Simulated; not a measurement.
Reactions of BFH$_{4}$OSSi (`OB(F)[SiH2]S`).

Calculated with an electronic-structure code (gas phase, PBE0-D4/def2-TZVP geometries, no zero-point term in ΔE). CBS: MP2 limit from def2 TZ/QZ plus the TZ coupled-cluster correction, frozen cores. This one scheme is used for every species. DFT in def2-TZVPP. B3LYP here is the variant with VWN-RPA as its local correlation; programs differ in this. For Br, Ge outer-core shells are correlated without core-valence functions, which leaves a few kJ/mol of doubt a bond. Scalar relativity is left out up to krypton. One conformer a species, not always the lowest. Close contacts that the SMILES don't draw, and that count in the energies: Cl···Al 2.46 Å in `C[SiH2][AlH][CH2]Cl`; S···Al 2.57 Å in `C=[C]([AlH2])[SiH2]S`.

```csv
reaction,CCSD(T)/CBS(def2) (kJ/mol)
`OB(F)[SiH2]S` + `CB(F)CCl` → `FB(CCl)[SiH2]S` + `CB(O)F`,-2
`OB(F)[SiH2]S` + `O[SiH3]` → `O[SiH2]B(O)F` + `[SiH3]S`,6
`OB(F)[SiH2]S` + `[SiH3]N[SiH2]Br` → `OB(F)[SiH2]Br` + `[SiH3]N[SiH2]S`,?
`OB(F)[SiH2]S` + `OCO` → `OCO[SiH2]S` + `OBF`,-123
`OB(F)[SiH2]S` + `OCS` → `SCO[SiH2]S` + `OBF`,?
`OB(F)[SiH2]S` + `C[SiH2][AlH][CH2]Cl` → `FB(CCl)[SiH2]S` + `C[SiH2][AlH][OH]`,?
`OB(F)[SiH2]S` + `FC[SiH3]` → `OB(F)[SiH3]` + `FC([SiH3])S`,94
`OB(F)[SiH2]S` + `C[O][AlH][SiH2][SiH3]` → `OB(F)[SiH2][SiH3]` + `C[O][AlH][SiH2]S`,4
`OB(F)[SiH2]S` + `C=[C]([AlH2])[GeH3]` → `C=[C]([AlH2])[SiH2]S` + `O[B](F)[GeH3]`,-46
`OB(F)[SiH2]S` + `[GeH3][SiH2][GeH3]` → `S[SiH2][SiH2][GeH3]` + `O[B](F)[GeH3]`,3
```

Task: Fill in the missing values. (Best estimate.)

Result: the program gave: `OB(F)[SiH2]S` + `[SiH3]N[SiH2]Br` → `OB(F)[SiH2]Br` + `[SiH3]N[SiH2]S`: -2.3 kJ/mol; `OB(F)[SiH2]S` + `OCS` → `SCO[SiH2]S` + `OBF`: -133.3 kJ/mol; `OB(F)[SiH2]S` + `C[SiH2][AlH][CH2]Cl` → `FB(CCl)[SiH2]S` + `C[SiH2][AlH][OH]`: +11.8 kJ/mol.

Largest T1 diagnostic: 0.014, for `C[O][AlH][SiH2][SiH3]`.

Wall times of runs on species here (5 to 14 atoms): PBE0-D4/def2-TZVPP single point (28 runs), 1 to 5.5 s each; PBE0-D4/def2-TZVP relaxation (28 runs), 6 s to 3.4 min each; CCSD(T)/def2-TZVPP single point (28 runs), 5.5 s to 8.6 min each; PBE0-D4/def2-TZVP vibrational analysis (17 runs), 22 s to 3.9 min each. They ran on 2 to 4 threads of various AMD EPYC, Arm Neoverse and Intel Xeon processors (where recorded). Some hosts were shared, so the times are rough. The program was a development build.
